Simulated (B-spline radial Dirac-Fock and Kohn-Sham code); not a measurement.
Spin-orbit splitting of the 3d hole in neutral atoms, Ta to Ac. Level of theory: Dirac-Fock (average of configuration) total-energy differences with a finite nucleus, the Breit interaction including its frequency dependence, and self-energy and vacuum-polarisation corrections; a radial B-spline solver.

| Z | element | 3d3/2 (eV) | 3d5/2 (eV) | splitting (eV) |
| --- | --- | --- | --- | --- |
| 73 | Ta | 1800.1 | 1741.6 | 58.42 |
| 74 | W | 1879.1 | 1816.7 | 62.40 |
| 75 | Re | 1960.1 | 1893.5 | 66.58 |
| 76 | Os | 2043.0 | 1972.1 | 70.96 |
| 79 | Au | 2299.3 | 2213.8 | 85.46 |
| 80 | Hg | 2393.8 | 2303.1 | 90.76 |
| 81 | Tl | 2492.7 | 2396.4 | 96.29 |
| 82 | Pb | 2593.8 | 2491.7 | 102.1 |
| 83 | Bi | 2697.1 | 2589.0 | 108.1 |
| 84 | Po | 2802.8 | 2688.3 | 114.5 |
| 85 | At | 2910.8 | 2789.7 | 121.1 |
| 86 | Rn | 3021.0 | 2893.0 | 128.0 |
| 87 | Fr | 3138.4 | 3003.2 | 135.2 |
| 88 | Ra | 3258.2 | 3115.5 | 142.7 |
| 89 | Ac | 3378.9 | 3228.4 | 150.5 |

Question: How does the splitting scale with Z?

Answer: A power law fitted over this range goes as Z^4.77. A fit of the fourth root gives (Z − 13.0)⁴, with a largest misfit of 0.1 %.

Values without a named source are computed, but for edge energies of neutral atoms, which are taken from tables.
